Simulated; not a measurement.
Reactions of `FB([SiH3])C[SiH3]`.

Computed with an electronic-structure code on PBE0-D4/def2-TZVP structures; ΔE is electronic, products minus reactants. CCSD(T)/CBS adds triple-zeta CCSD(T) − MP2 to the extrapolated MP2 energy (def2 sets, frozen cores). This one scheme is used for every species. Double bonds are as drawn, so ΔE can hold a change between cis and trans. Functionals use def2-TZVPP. B3LYP here is the variant with VWN-RPA as its local correlation; programs differ in this. def2 core potentials past Kr. For Br, I, Mg outer-core shells are correlated without core-valence functions, which leaves a few kJ/mol of doubt a bond. Scalar relativity is left out up to krypton. Each species was taken in one conformer, which may not be the lowest.

```
                                                                              reaction  CCSD(T)/CBS(def2) (kJ/mol)
             `FB([SiH3])C[SiH3]` + `O[SiH](O)Br` → `O[SiH](Br)O[SiH3]` + `CB(F)[SiH3]`                         -94
              `FB([SiH3])C[SiH3]` + `[OH][Mg][Cl]` → `[SiH3][O][Mg][Cl]` + `FBC[SiH3]`                           ?
                                    `FB([SiH3])C[SiH3]` + HCl → `FB(Cl)C[SiH3]` + SiH₄                        -120
                 `FB([SiH3])C[SiH3]` + `S[SiH2]Cl` → `[SiH3]S[SiH2]Cl` + `CB(F)[SiH3]`                         -53
               `FB([SiH3])C[SiH3]` + `N[SiH](F)Br` → `F[SiH](Br)N[SiH3]` + `FBC[SiH3]`                         -79
`FB([SiH3])C[SiH3]` + `[OH][Al]([OH])[OH]` → `[OH][Al]([OH])[O][SiH3]` + `CB(F)[SiH3]`                           ?
                                   `FB([SiH3])C[SiH3]` + NH₃ → `FB[SiH3]` + `NC[SiH3]`                         126
                                               `FB([SiH3])C[SiH3]` → `F[SiH2]BC[SiH3]`                          13
                     `FB([SiH3])C[SiH3]` + `F/C=C\I` → `[SiH3]/C=C/I` + `FB(F)C[SiH3]`                           ?
```

(1) Fill in the missing values. (Estimate.)

Largest T1 diagnostic: 0.014, for `FB[SiH3]`.

Answers

(1) The calculation gave: `FB([SiH3])C[SiH3]` + `[OH][Mg][Cl]` → `[SiH3][O][Mg][Cl]` + `FBC[SiH3]`: -145.7 kJ/mol; `FB([SiH3])C[SiH3]` + `[OH][Al]([OH])[OH]` → `[OH][Al]([OH])[O][SiH3]` + `CB(F)[SiH3]`: -96.6 kJ/mol; `FB([SiH3])C[SiH3]` + `F/C=C\I` → `[SiH3]/C=C/I` + `FB(F)C[SiH3]`: -268.6 kJ/mol.

Wall-clock times of runs on species here (2 to 13 atoms): PBE0-D4/def2-TZVPP single point (23 runs), 0.2 to 5.5 s each on 2 to 4 threads; PBE0-D4/def2-TZVP relaxation (23 runs), 0.65 s to 4.5 min each on 2 to 4 threads, plus one NVIDIA H100 GPU for one of the runs; CCSD(T)/def2-TZVPP single point (23 runs), 0.25 s to 5.1 min each on 2 to 4 threads, plus one NVIDIA H100 GPU for 2 of the runs; PBE0-D4/def2-TZVP vibrational analysis (15 runs), 1.5 s to 3.5 min each on 2 to 4 threads. They ran on various AMD EPYC, Arm Neoverse and Intel Xeon processors (where recorded). Some hosts and some GPUs were shared, and the program was a development build.
